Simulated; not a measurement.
Match the barriers

Saddle point of C2H10AlNO, closed shell (C₂H₇AlO ([CH3][Al]([CH3])[OH]) + NH₃ → CH₆AlNO ([CH3][Al]([NH2])[OH]) + CH₄; bonds formed: C2–H5; dative contacts that become bonds: Al1–N6; bonds broken: Al1–C2, H5–N6), PBE0-D4/def2-TZVP structure:

```csv
atom,x (Å),y (Å),z (Å)
Al1,-0.4356,0.3251,-0.1486
C2,1.3630,0.0782,1.0484
C3,-0.0193,-0.1919,-1.9834
O4,-1.1716,1.8108,0.2799
H5,0.1407,-0.6299,1.2659
N6,-1.1204,-1.0006,1.0280
H7,1.5219,0.2782,2.1119
H8,1.6592,1.0131,0.5489
H9,2.0699,-0.6877,0.7212
H10,0.4580,-1.1755,-2.0353
H11,0.6603,0.5181,-2.4653
H12,-0.9235,-0.2369,-2.5991
H13,-1.1407,2.5964,-0.2603
H14,-1.7962,-0.7352,1.7320
H15,-1.2659,-1.9624,0.7558
```

Program: an electronic-structure code. Basis: def2-TZVPP, with def2-QZVPP for the basis limit. Cores are frozen in the correlated methods. Extrapolation: Hartree–Fock as exp(−7.88 √X), correlation as X^−2.97. Four methods, as single points on the PBE0-D4 structures, gave these electronic barriers from the start structure: 27.11, 30.35, 34.22, 43.97 kcal/mol.

(1) The methods were, in alphabetical order, CCSD(T), HF, PBE-D4, PBE0-D4. Which gave which? (A judgement: the text doesn't fix the answer.)

The T1 diagnostic stays at or below 0.011.

Answers

(1) Computed: PBE-D4 27.11; PBE0-D4 30.35; CCSD(T) 34.22; HF 43.97 kcal/mol. For comparison, CCSD(T) at an estimated basis limit (MP2 extrapolated from triple and quadruple zeta, plus CCSD(T) − MP2 in triple zeta) gives 33.70 kcal/mol.

The step is the kind of exchange with an N–H group that builds nitride films in atomic layer and chemical vapour deposition.

Labels in which every atom is bracketed show which atoms are joined, not bond orders.

For scale, one of the runs: CCSD(T)/def2-TZVPP, 306 basis functions, launched by `dft run in.yaml --threads 8 --pin off --events-out ev --progress --plain --max-ram 19148MiB`. Hardware: 8 CPU threads of an Arm Neoverse V2, shared host. Wall time 3 min; peak host memory 11 GiB.
